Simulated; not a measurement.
# Redistribution: C2H5Br + CHBr2F → C2H5F + CHBr3

Species: C2H5Br `CCBr`, singlet; CHBr2F (dibromofluoromethane) `FC(Br)Br`, singlet; C2H5F `CCF`, singlet; CHBr3 (bromoform) `BrC(Br)Br`, singlet. The partners trade Br for F; both sit on C, so the bond types are kept.

Shapes, held fixed at every level: PBE0-D4/def2-TZVP. Programs: an electronic-structure code. The zero-point and thermal change to 298 K, harmonic and unscaled (PBE0-D4/def2-TZVP), is -0.2 kJ/mol.

| level | kind | ΔH(298 K) (kJ/mol) | less CCSD(T)/def2-TZVPP |
| --- | --- | --- | --- |
| B3LYP-D4/def2-TZVPP | global hybrid | +22.2 | +1.5 |
| PBE0-D4/def2-TZVPP | global hybrid | +24.7 | +4.0 |
| wB97M-V/def2-TZVPP | range-separated hybrid | +23.9 | +3.2 |
| MP2/def2-SVP | perturbation theory | +19.2 | -1.5 |
| MP2/def2-TZVPP | perturbation theory | +15.9 | -4.8 |
| CCSD/def2-TZVPP | coupled cluster or CI | +21.0 | +0.3 |
| CCSD(T)/def2-TZVPP | coupled cluster or CI | +20.7 | 0.0 |

The highest level, CCSD(T)/def2-TZVPP, gives ΔH(298 K) = +20.7 kJ/mol; the levels span +15.9 to +24.7. The column of differences is taken from that level and isn't an error. No measured value is set beside it here. Relativity is left out for Br. Outer-core shells of Br are correlated in most correlated rows, in sets that cover them unevenly.

Time and hardware: 24 timed runs behind this (inputs of 5 to 8 atoms) needed 0.85 s to 2.4 min of wall time each (median 7.3 s), on 2 to 4 threads of Arm Neoverse V1 (where recorded). Some hosts were shared with other jobs. The program was a development build.
